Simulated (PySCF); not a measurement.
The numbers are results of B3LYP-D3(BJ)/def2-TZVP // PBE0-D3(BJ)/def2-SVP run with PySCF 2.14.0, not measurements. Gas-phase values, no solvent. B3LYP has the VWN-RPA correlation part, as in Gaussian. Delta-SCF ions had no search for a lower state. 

Reference species: [Al(CH3)3(CO)] (neutral, multiplicity 1).

```yaml
HOMO–LUMO gap: 4.89 eV
HOMO: -7.15 eV
dipole_moment: 1.67 D
vertical ionisation energy (Delta-SCF): 9.23 eV
```

After one change: the HOMO–LUMO gap rises by 1.96 eV; the HOMO rises by 0.59 eV; the dipole moment increases by 3.07 D; the vertical ionisation energy (Delta-SCF) falls by 0.66 eV.

Question: Which change was made? The new species is one of these.
A) [Al(CH3)3(CH3CN)]
B) [Al(CH3)3(NCH)]
C) [Al(CH3)3(NH3)]
D) [Al(CH3)3(N(CH3)3)]

Answer: D, [Al(CH3)3(N(CH3)3)]
